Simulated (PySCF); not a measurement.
The aim was a calculation of C3H9B, triplet, at a GFN2-xTB geometry (a higher spin typed on purpose: for a closed-shell molecule this is an excited state) with PySCF with PBE/6-31G.

PySCF was given this input:
```python
from pyscf import gto, scf, dft

mol = gto.M(
    atom='''
B     0.056504    0.394173    0.342159
C     1.419549   -0.135185   -0.483721
H     1.238968   -1.032474   -1.071874
H     2.089372   -0.364748    0.339334
H     1.851268    0.630049   -1.116933
C    -0.565838   -0.649724    1.372868
H    -0.798117   -1.618881    0.914106
H    -1.492852   -0.288875    1.822015
H     0.102065   -0.855387    2.211265
C    -0.856706    0.673337   -1.039255
H    -1.793042    1.014279   -0.608193
H    -1.028166   -0.227191   -1.625182
H    -0.434045    1.441789   -1.674678
''',
    basis='6-31g',
    charge=0,
    spin=2,
    verbose=5,
)

mf = dft.UKS(mol)
mf.xc = 'pbe'
mf.max_cycles = 200
mf.conv_tol = 1e-2
mf.kernel()
```

It wrote (shortened):

```
PySCF version 2.14.0

[INPUT] verbose = 5
[INPUT] max_memory = 4000
[INPUT] num. atoms = 13
[INPUT] num. electrons = 32
[INPUT] charge = 0
[INPUT] spin (= nelec alpha-beta = 2S) = 2
[INPUT] symmetry False subgroup None
[INPUT] Mole.unit = angstrom
[INPUT] Symbol           X                Y                Z      unit          X                Y                Z       unit  Magmom
[...]
[INPUT] ---------------- BASIS SET ----------------
[INPUT] l, kappa, [nprim/nctr], expnt,             c_1 c_2 ...
[INPUT] C
[...]
                                457.36951         0.0140373
                                103.94869         0.0688426
                                29.210155         0.2321844
                                9.286663          0.4679413
                                3.163927          0.362312
[...]
                                1.8812885         -0.1608542
                                0.5442493         1.1434564
[...]
                                1.8812885         0.316424
                                0.5442493         0.7443083
[...]
[INPUT] H
[...]
                                2.8253937         0.23472695
                                0.6401217         0.81375733
[...]
[INPUT] B
[...]
                                310.64957         0.0142515
                                70.683033         0.0695516
                                19.86108          0.2325729
                                6.2993048         0.4670787
                                2.127027          0.3634314
[...]
                                1.1903377         -0.1307889
                                0.3594117         1.1309444
[...]
                                1.1903377         0.3078467
                                0.3594117         0.7434568
[...]
nuclear repulsion = 112.372931798903
number of shells = 38
number of NR pGTOs = 124
number of NR cGTOs = 54
basis = 6-31g
ecp = {}

******** <class 'pyscf.dft.uks.UKS'> ********
method = UKS
initial guess = minao
damping factor = 0
level_shift factor = 0
DIIS = <class 'pyscf.scf.diis.CDIIS'>
diis_start_cycle = 1
diis_space = 8
diis_damp = 0
SCF conv_tol = 0.01
SCF conv_tol_grad = None
SCF max_cycles = 50
direct_scf = True
direct_scf_tol = 1e-13
number electrons alpha = 17  beta = 15
XC library pyscf.dft.libxc version 7.1.2
    S. Lehtola, C. Steigemann, M. J. T. Oliveira, and M. A. L. Marques,  SoftwareX 7, 1–5 (2018)
XC functionals = pbe
[...]
  8.02363169e-01  8.13940989e-01  8.79797778e-01  8.95084756e-01
  8.99336502e-01  9.07524439e-01  9.30019851e-01  9.35124524e-01
  9.35131810e-01  9.55675391e-01  9.56986012e-01  1.28207872e+00
  1.34147121e+00  1.38533678e+00]
multiplicity <S^2> = 2.0022534  2S+1 = 3.0015019
nelec by numeric integration = [17.00003514 15.00003117]
E1 = -414.4769215107641  E2 = 157.92521304924992  Ecoul = 181.36498532404656  Exc = -23.43977227479664
cycle= 4 E= -144.178776662612  delta_E= -4.29e-05  |g|= 0.0119  |ddm|= 0.0459

  alpha mo_energy =
[-9.89701346 -9.89697982 -9.8481168  -6.47898079 -0.67312165 -0.62561138
 -0.60140225 -0.40154406 -0.3923368  -0.38591398 -0.37353591 -0.35118555
 -0.32741484 -0.32274644 -0.26138551 -0.24058294 -0.09488193  0.06610155
  0.1112724   0.11240664  0.12142334  0.13228776  0.13283215  0.16003938
  0.16357267  0.18409945  0.19935674  0.23777788  0.26207898  0.44912739
  0.46682505  0.46820421  0.4849489   0.48603204  0.53495027  0.61650521
  0.62001697  0.68758833  0.69862196  0.73233086  0.78762148  0.80916158
  0.87344612  0.88522479  0.89199672  0.9013972   0.92110715  0.92450506
  0.92912536  0.94899666  0.95113212  1.26536067  1.33292301  1.37198459]
  beta  mo_energy =
[-9.89138573e+00 -9.89135272e+00 -9.84832584e+00 -6.46588712e+00
 -6.54406854e-01 -6.10417874e-01 -5.97734668e-01 -3.83435928e-01
 -3.79070204e-01 -3.64633823e-01 -3.63405471e-01 -3.44500490e-01
 -3.22299873e-01 -3.18114273e-01 -2.48073757e-01 -1.96620048e-01
 -5.76013216e-03  7.32030778e-02  1.20385142e-01  1.26048826e-01
  1.33551567e-01  1.40299959e-01  1.40844046e-01  1.71781577e-01
  1.71826150e-01  1.90130511e-01  2.34198122e-01  2.64392018e-01
  2.87999300e-01  4.79409214e-01  4.90277693e-01  4.92137234e-01
  4.97633259e-01  5.20750474e-01  5.56853307e-01  6.44591169e-01
  6.47690719e-01  6.97484458e-01  7.04854465e-01  7.37009806e-01
  8.02956768e-01  8.14449206e-01  8.81766954e-01  8.94757649e-01
  8.99840380e-01  9.08210441e-01  9.30406612e-01  9.34766670e-01
  9.35400701e-01  9.54962893e-01  9.57680982e-01  1.28334699e+00
  1.34012870e+00  1.38791957e+00]
multiplicity <S^2> = 2.0023333  2S+1 = 3.0015551
nelec by numeric integration = [17.00003533 15.00003126]
E1 = -414.4082913246521  E2 = 157.8566887241736  Ecoul = 181.29315813657917  Exc = -23.43646941240555
Extra cycle  E= -144.178670801576  delta_E= 0.000106  |g|= 0.0182  |ddm|= 0.0355
converged SCF energy = -144.178670801576  <S^2> = 2.0023333  2S+1 = 3.0015551
```

**Question.** Diagnose this run.

**Answer.** mf.max_cycles is no attribute (max_cycle is), and conv_tol is loose. The run ends without an error, but with the wrong result: -144.17867 Eh against -144.17886 Eh for the correct input (0.119 kcal/mol). Mend: drop both lines.
```diff
 mf.xc = 'pbe'
-mf.max_cycles = 200
-mf.conv_tol = 1e-2
 mf.kernel()
```
